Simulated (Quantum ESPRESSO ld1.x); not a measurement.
The run below uses ld1.x (Quantum ESPRESSO 7.5).

```
 &input
    zed=103.0,
    iswitch=1,
    rel=2,
    dft='SLA-VWN',
    config='[Rn] 5f12 7p2',
    rel_dist='energy',
    verbosity='high',
    lsmall=.true.,
    prefix='ld1',
    max_out_wfc=37,
    file_charge='ld1.rho',
 /
```

Output (excerpt):

```
     Program LD1 v.7.5 starts

     --------------------------- All-electron run ----------------------------

     dirac relativistic calculation

     atomic number is103.00
     dft =SLA-VWN   lsd =0 sic =0 latt =0  beta=0.20 tr2=1.0E-14
     Exchange-correlation= SLA-VWN
                           (   1   2   0   0   0   0   0)
     mesh =2155 r(mesh) =  99.21319 a.u. xmin = -8.00 dx = 0.00800
     1 Ry =  13.60569312 eV, c = 137.03599908

     n l j   nl                  e(Ry)          e(Ha)          e(eV)
     Spin orbit split results
     1 0 0.5 1S 1( 2.00)  -11302.719809355   -5651.359904677-153781.3371813
     2 0 0.5 2S 1( 2.00)   -2210.705536425   -1105.352768212 -30078.1811139
     2 1 0.5 2P 1( 2.00)   -2137.923784700   -1068.961892350 -29087.9349350
     2 1 1.5 2P 1( 4.00)   -1635.279243852    -817.639621926 -22249.1075622
     3 0 0.5 3S 1( 2.00)    -579.611957600    -289.805978800  -7886.0224255
     3 1 0.5 3P 1( 2.00)    -546.837334373    -273.418667186  -7440.1009597
     3 1 1.5 3P 1( 4.00)    -427.622177546    -213.811088773  -5818.0961203
     4 0 0.5 4S 1( 2.00)    -159.313349051     -79.656674525  -2167.5685376
     4 1 0.5 4P 1( 2.00)    -144.148873405     -72.074436702  -1961.2453356
     4 1 1.5 4P 1( 4.00)    -111.333025263     -55.666512631  -1514.7629762
     3 2 1.5 3D 1( 4.00)    -378.698635187    -189.349317594  -5152.4574165
     3 2 2.5 3D 1( 6.00)    -356.405717467    -178.202858734  -4849.1468191
     5 0 0.5 5S 1( 2.00)     -39.871207671     -19.935603835   -542.4754160
     5 1 0.5 5P 1( 2.00)     -33.514089300     -16.757044650   -455.9824143
     5 1 1.5 5P 1( 4.00)     -24.716053249     -12.358026625   -336.2790357
     4 2 1.5 4D 1( 4.00)     -88.198793740     -44.099396870  -1200.0057214
     4 2 2.5 4D 1( 6.00)     -82.497952468     -41.248976234  -1122.4418246
     6 0 0.5 6S 1( 2.00)      -8.204134962      -4.102067481   -111.6229426
     5 2 1.5 5D 1( 4.00)     -15.610511101      -7.805255551   -212.3918235
     5 2 2.5 5D 1( 6.00)     -14.318748727      -7.159374363   -194.8165011
     4 3 2.5 4F 1( 6.00)     -51.989670445     -25.994835222   -707.3555016
     4 3 3.5 4F 1( 8.00)     -50.377567777     -25.188783889   -685.4217275
     6 1 0.5 6P 1( 2.00)      -6.190978280      -3.095489140    -84.2325506
     6 1 1.5 6P 1( 4.00)      -4.638628366      -2.319314183    -63.1117541
     5 3 2.5 5F 1( 6.00)      -4.101963768      -2.050981884    -55.8100602
     5 3 3.5 5F 1( 6.00)      -3.887820742      -1.943910371    -52.8964959
     7 1 0.5 7P 1( 2.00)      -1.798171262      -0.899085631    -24.4653664
     7 1 1.5 7P 1( 0.00)      -1.530189109      -0.765094555    -20.8192834
     Averaged results
     1 0     1S 1( 2.00)  -11302.719809355   -5651.359904677-153781.3371813
     2 0     2S 1( 2.00)   -2210.705536425   -1105.352768212 -30078.1811139
     2 1     2P 1( 6.00)   -1802.827424134    -901.413712067 -24528.7166865
     3 0     3S 1( 2.00)    -579.611957600    -289.805978800  -7886.0224255
     3 1     3P 1( 6.00)    -467.360563155    -233.680281577  -6358.7644001
     4 0     4S 1( 2.00)    -159.313349051     -79.656674525  -2167.5685376
     4 1     4P 1( 6.00)    -122.271641310     -61.135820655  -1663.5904293
     3 2     3D 1(10.00)    -365.322884555    -182.661442278  -4970.4710581
     5 0     5S 1( 2.00)     -39.871207671     -19.935603835   -542.4754160
     5 1     5P 1( 6.00)     -27.648731933     -13.824365966   -376.1801619
     4 2     4D 1(10.00)     -84.778288977     -42.389144488  -1153.4673833
     6 0     6S 1( 2.00)      -8.204134962      -4.102067481   -111.6229426
     5 2     5D 1(10.00)     -14.835453677      -7.417726838   -201.8466301
     4 3     4F 1(14.00)     -51.068468920     -25.534234460   -694.8219164
     6 1     6P 1( 6.00)      -5.156078337      -2.578039169    -70.1520196
     5 3     5F 1(12.00)      -3.979596325      -1.989798162    -54.1451663
     7 1     7P 1( 2.00)      -1.619516494      -0.809758247    -22.0346444

     final scf error:  9.4E-15 reached in  45 iterations

     Etot =  -75527.931465 Ry,  -37763.965732 Ha,-1027609.857726 eV

     Ekin =  100410.183238 Ry,   50205.091619 Ha, 1366150.139565 eV
     Encl = -202125.451975 Ry, -101062.725988 Ha,-2750056.871923 eV
     Eh   =   27337.470125 Ry,   13668.735062 Ha,  371945.229274 eV
     Exc  =   -1150.132853 Ry,    -575.066426 Ha,  -15648.354642 eV

     normalization and overlap integrals

     s(1S/1S) =  1.000000  <r> =   0.0114  <r2> =    0.0002  r(max) =   0.0065
     LC norm =  0.83212638 + SC norm =  0.16787362 =  1.00000000
     s(2S/2S) =  1.000000  <r> =   0.0469  <r2> =    0.0027  r(max) =   0.0400
     LC norm =  0.95948662 + SC norm =  0.04051338 =  1.00000000
     s(2P/2P) =  1.000000  <r> =   0.0373  <r2> =    0.0018  r(max) =   0.0284
     LC norm =  0.95935265 + SC norm =  0.04064735 =  1.00000000
     s(2P/2P) =  1.000000  <r> =   0.0492  <r2> =    0.0030  r(max) =   0.0381
     LC norm =  0.96753191 + SC norm =  0.03246809 =  1.00000000
     s(3S/3S) =  1.000000  <r> =   0.1231  <r2> =    0.0175  r(max) =   0.1150
     LC norm =  0.98589973 + SC norm =  0.01410027 =  1.00000000
     s(3P/3P) =  1.000000  <r> =   0.1149  <r2> =    0.0156  r(max) =   0.1062
     LC norm =  0.98594157 + SC norm =  0.01405843 =  1.00000000
     s(3P/3P) =  1.000000  <r> =   0.1361  <r2> =    0.0216  r(max) =   0.1256
     LC norm =  0.98837207 + SC norm =  0.01162793 =  1.00000000
     s(4S/4S) =  1.000000  <r> =   0.2652  <r2> =    0.0796  r(max) =   0.2539
     LC norm =  0.99465606 + SC norm =  0.00534394 =  1.00000000
     s(4P/4P) =  1.000000  <r> =   0.2620  <r2> =    0.0784  r(max) =   0.2499
     LC norm =  0.99476478 + SC norm =  0.00523522 =  1.00000000
     s(4P/4P) =  1.000000  <r> =   0.3021  <r2> =    0.1037  r(max) =   0.2886
     LC norm =  0.99570683 + SC norm =  0.00429317 =  1.00000000
     s(3D/3D) =  1.000000  <r> =   0.1165  <r2> =    0.0160  r(max) =   0.0965
     LC norm =  0.98846634 + SC norm =  0.01153366 =  1.00000000
     s(3D/3D) =  1.000000  <r> =   0.1226  <r2> =    0.0175  r(max) =   0.1012
     LC norm =  0.98901943 + SC norm =  0.01098057 =  1.00000000
     s(5S/5S) =  1.000000  <r> =   0.5343  <r2> =    0.3196  r(max) =   0.5134
     LC norm =  0.99808865 + SC norm =  0.00191135 =  1.00000000
     s(5P/5P) =  1.000000  <r> =   0.5488  <r2> =    0.3386  r(max) =   0.5217
     LC norm =  0.99820018 + SC norm =  0.00179982 =  1.00000000
     s(5P/5P) =  1.000000  <r> =   0.6317  <r2> =    0.4481  r(max) =   0.5977
     LC norm =  0.99856665 + SC norm =  0.00143335 =  1.00000000
     s(4D/4D) =  1.000000  <r> =   0.2948  <r2> =    0.1001  r(max) =   0.2751
     LC norm =  0.99592321 + SC norm =  0.00407679 =  1.00000000
     s(4D/4D) =  1.000000  <r> =   0.3061  <r2> =    0.1077  r(max) =   0.2840
     LC norm =  0.99613227 + SC norm =  0.00386773 =  1.00000000
     s(6S/6S) =  1.000000  <r> =   1.1458  <r2> =    1.4640  r(max) =   1.0632
     LC norm =  0.99950512 + SC norm =  0.00049488 =  1.00000000
     s(5D/5D) =  1.000000  <r> =   0.6836  <r2> =    0.5306  r(max) =   0.6321
     LC norm =  0.99879237 + SC norm =  0.00120763 =  1.00000000
     s(5D/5D) =  1.000000  <r> =   0.7109  <r2> =    0.5737  r(max) =   0.6526
     LC norm =  0.99887141 + SC norm =  0.00112859 =  1.00000000
     s(4F/4F) =  1.000000  <r> =   0.2873  <r2> =    0.0957  r(max) =   0.2363
     LC norm =  0.99647500 + SC norm =  0.00352500 =  1.00000000
     s(4F/4F) =  1.000000  <r> =   0.2926  <r2> =    0.0992  r(max) =   0.2401
     LC norm =  0.99656118 + SC norm =  0.00343882 =  1.00000000
     s(6P/6P) =  1.000000  <r> =   1.2517  <r2> =    1.7547  r(max) =   1.1335
     LC norm =  0.99958787 + SC norm =  0.00041213 =  1.00000000
     s(6P/6P) =  1.000000  <r> =   1.4839  <r2> =    2.4645  r(max) =   1.3301
     LC norm =  0.99970604 + SC norm =  0.00029396 =  1.00000000
     s(5F/5F) =  1.000000  <r> =   0.9216  <r2> =    1.0073  r(max) =   0.7477
     LC norm =  0.99931224 + SC norm =  0.00068776 =  1.00000000
     s(5F/5F) =  1.000000  <r> =   0.9458  <r2> =    1.0625  r(max) =   0.7659
     LC norm =  0.99934292 + SC norm =  0.00065708 =  1.00000000
     s(7P/7P) =  1.000000  <r> =   2.9782  <r2> =    9.8432  r(max) =   2.7326
     LC norm =  0.99992008 + SC norm =  0.00007992 =  1.00000000
     s(7P/7P) =  1.000000  <r> =   3.4005  <r2> =   12.8155  r(max) =   3.1812
     LC norm =  0.99993534 + SC norm =  0.00006466 =  1.00000000

     LC charge = 98.99473009 + SC charge =  1.00526991 =100.00000000

     ------------------------ End of All-electron run ------------------------
```

Run on one thread of a shared host, so times are rough (Intel(R) Xeon(R) Processor @ 2.60GHz): 0.99 s of CPU time, 1 s wall, 45 iterations on 2155 mesh points.
